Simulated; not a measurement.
Gas-phase electronic energies from the program, PBE0-D4/def2-TZVP geometries. CBS: MP2 limit from def2 TZ/QZ plus the TZ coupled-cluster correction, frozen cores. This one scheme is used for every species. Functionals use def2-TZVPP. B3LYP here is the variant with VWN-RPA as its local correlation; programs differ in this. For Ge, Se outer-core shells are correlated without core-valence functions, which leaves a few kJ/mol of doubt a bond. Scalar relativity is left out up to krypton. Each species was taken in one conformer, which may not be the lowest.

Reaction (ligand exchange at a Ge–C bond): `[CH3][GeH2][CH]=[Se]` + CH₃OH → `C[O][GeH2][CH3]` + `C=[Se]`

CCSD(T)/CBS gives -7.7 kcal/mol.

Problem. Another level gave -12.0 kcal/mol. Which?
A. HF/def2-TZVPP
B. B3LYP/def2-TZVPP
C. ωB97M-V/def2-TZVPP
D. PBE0/def2-TZVPP

Solution. A. HF/def2-TZVPP -12.0, B3LYP -9.6, PBE0 -7.3, ωB97M-V -8.5 kcal/mol.

Largest T1 diagnostic among the species: 0.015.

The D4 term adds +0.9 kcal/mol with B3LYP and +0.5 kcal/mol with PBE0; it sums over pairs of atoms, weighted by their polarisabilities, and B3LYP, whose exchange is more repulsive, gets the larger term. In def2-TZVPP, CCSD(T) changes the Hartree–Fock value by +3.8 kcal/mol (the triples alone add +0.5 kcal/mol) and MP2 changes it by +4.6 kcal/mol.

CCSD(T)/CBS has its own doubt, a few kJ/mol and more with outer-core shells, so smaller differences from it don't rank the levels.

Wall times of runs on species here (4 to 12 atoms): PBE0-D4/def2-TZVPP single point (4 runs), 0.55 to 4.1 s each; wB97M-V/def2-TZVPP single point (4 runs), 2 to 15 s each; PBE0-D4/def2-TZVP relaxation (4 runs), 2.4 to 49 s each; CCSD(T)/def2-TZVPP single point (4 runs), 3 s to 4.6 min each. They ran on 2 to 4 threads of Arm Neoverse V1 or Intel Xeon 6975P-C (where recorded). Some hosts were shared, and the program was a development build.
